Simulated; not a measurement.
Results of a calculation; reference values are marked as such.
Ru IV, configuration [Ar] 3d10 4s2 4p5.75 4d5 5s0.25 (fractional occupations, a model configuration). Level of theory: scalar-relativistic Kohn-Sham, Wu-Cohen GGA, spin-polarised, spherical densities, point nucleus; open shells are filled with parallel spins first (spin-orbit coupling, left out, can overturn this in heavy ions) (a radial shooting solver on a logarithmic mesh with Libxc functionals).

Normalised radial functions P(r) = r R(r), r in bohr:

r	5s down
0.004681	0.0562
0.006194	0.0680
0.008196	0.0802
0.01084	0.0909
0.01435	0.0974
0.01898	0.0955
0.02532	0.0793
0.0335	0.0443
0.04433	-0.0112
0.05865	-0.0802
0.0776	-0.1418
0.1027	-0.1606
0.1359	-0.1019
0.1812	0.0414
0.2398	0.1948
0.3172	0.2412
0.4197	0.0943
0.5554	-0.1846
0.7348	-0.3780
0.9722	-0.2754
1.297	0.1285
1.716	0.5544
2.27	0.7415
3.004	0.6033
3.974	0.3137
5.259	0.0997
6.958	0.0172

5s down (empty): eigenvalue -27.067 eV, 4 radial nodes at r = 0.0422, 0.169, 0.464, 1.20 bohr, <r> = 2.54 bohr, 90 % of the charge inside 3.64 bohr.

Run time: the run behind this took 0.19 s (wall time) on one thread (processor not recorded).
